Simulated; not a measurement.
`[CH3][Sn]([CH3])([Cl])[Cl]` + ethanol → `CC[O][Sn]([CH3])([Cl])[Cl]` + CH₄  (ligand exchange at the Sn–C bond)

Calculated with an electronic-structure code (gas phase, PBE0-D4/def2-TZVP geometries, no zero-point term in ΔE). CCSD(T)/CBS adds triple-zeta CCSD(T) − MP2 to the extrapolated MP2 energy (def2 sets, frozen cores). This one scheme is used for every species. Functionals use def2-TZVPP. def2 core potentials past Kr. For Sn outer-core shells are correlated without core-valence functions, which leaves a few kJ/mol of doubt a bond. Each species was taken in one conformer, which may not be the lowest.

`[CH3][Sn]([CH3])([Cl])[Cl]`:

Z-matrix (Å, degrees):
```
C
Sn 1 2.120
H 1 1.090 2 109.6
H 1 1.090 2 109.6 3 120.8
H 1 1.089 2 108.3 3 -119.6
C 2 2.121 1 121.7 3 -60.4
Cl 2 2.334 1 107.1 3 63.0
Cl 2 2.334 1 107.1 3 176.1
H 6 1.090 2 109.6 1 -60.2
H 6 1.089 2 108.3 1 -179.8
H 6 1.090 2 109.6 1 60.6
```

`CCO`:

```xyz
9

C    -0.014    0.023   -0.913
C     0.270    0.279    0.551
O    -0.742   -0.220    1.402
H     0.762    0.465   -1.542
H    -0.977    0.451   -1.198
H    -0.041   -1.050   -1.126
H     0.311    1.353    0.746
H     1.250   -0.136    0.825
H    -0.820   -1.166    1.254
```

`CC[O][Sn]([CH3])([Cl])[Cl]`:

```xyz
15

C    -1.244   -1.937    0.757
C    -0.539   -1.626   -0.543
O    -0.455   -0.237   -0.813
Sn    0.608    0.990    0.251
C     1.100    2.694   -0.892
Cl   -0.571    1.587    2.161
Cl    2.462   -0.200    0.986
H    -1.354   -3.018    0.878
H    -0.678   -1.564    1.616
H    -2.235   -1.481    0.778
H    -1.092   -2.057   -1.384
H     0.461   -2.079   -0.547
H     0.183    3.097   -1.321
H     1.566    3.432   -0.242
H     1.787    2.398   -1.684
```

CH₄:

Z-matrix (Å, degrees):
```
C
H 1 1.090
H 1 1.090 2 109.5
H 1 1.090 2 109.5 3 -120.0
H 1 1.090 2 109.5 3 120.0
```

```json
{"level": "r2SCAN0-D4", "ΔE (kcal/mol)": "-9.5"}
{"level": "MP2/CBS(def2)", "ΔE (kcal/mol)": "-10.2"}
```

Q: What does CCSD(T)/CBS give? (An estimate is asked.)

A: Computed: -10.2 kcal/mol. The listed levels differ from it by 0.7, 0.0 kcal/mol.

Q: What do rigid-rotor, harmonic-oscillator terms from PBE0-D4/def2-TZVP frequencies (298.15 K, 1 bar) make of the CCSD(T)/CBS value? (An estimate is asked.)

A: The calculation gave: ΔZPE = -0.8 kcal/mol, ΔH = -10.4 kcal/mol, ΔS = -21 J/(mol·K), ΔG = -8.9 kcal/mol. Modes under 50 cm⁻¹ make the entropy rough.

Largest T1 diagnostic among the species: 0.012.

The D4 term adds −2.2 kcal/mol with B3LYP and −1.3 kcal/mol with PBE0; it sums over pairs of atoms, weighted by their polarisabilities, and B3LYP, whose exchange is more repulsive, gets the larger term. In def2-TZVPP, CCSD(T) changes the Hartree–Fock value by −1.1 kcal/mol (the triples alone add −0.8 kcal/mol) and MP2 changes it by −1.2 kcal/mol. From PBE to PBE0 (25 % exact exchange), in def2-TZVPP and without D4, ΔE moves by +1.1 kcal/mol.

B3LYP here is the variant with VWN-RPA as its local correlation; programs differ in this.

CCSD(T)/CBS has its own doubt, a few kJ/mol and more with outer-core shells, so smaller differences from it don't rank the levels.

Wall times of runs on species here (5 to 15 atoms): PBE0-D4/def2-TZVPP single point (4 runs), 0.25 to 4.2 s each on 2 to 3 threads, plus one NVIDIA H100 GPU for 2 of the runs; r2SCAN0-D4/def2-TZVPP single point (4 runs), 0.5 to 7 s each on 2 to 3 threads, plus one NVIDIA H100 GPU for 2 of the runs; CCSD(T)/def2-TZVPP single point (4 runs), 0.55 to 30 s each on 2 to 3 threads, plus one NVIDIA H100 GPU for 2 of the runs; PBE0-D4/def2-TZVP relaxation (4 runs), 0.85 to 50 s each on 2 to 3 threads, plus one NVIDIA H100 GPU for 2 of the runs; PBE0-D4/def2-TZVP vibrational analysis (4 runs), 1.7 s to 2.4 min each on 2 to 3 threads, plus one NVIDIA H100 GPU for 2 of the runs. The processor was AMD EPYC 7R13 (where recorded). Some hosts and some GPUs were shared with other jobs. The program was a development build.
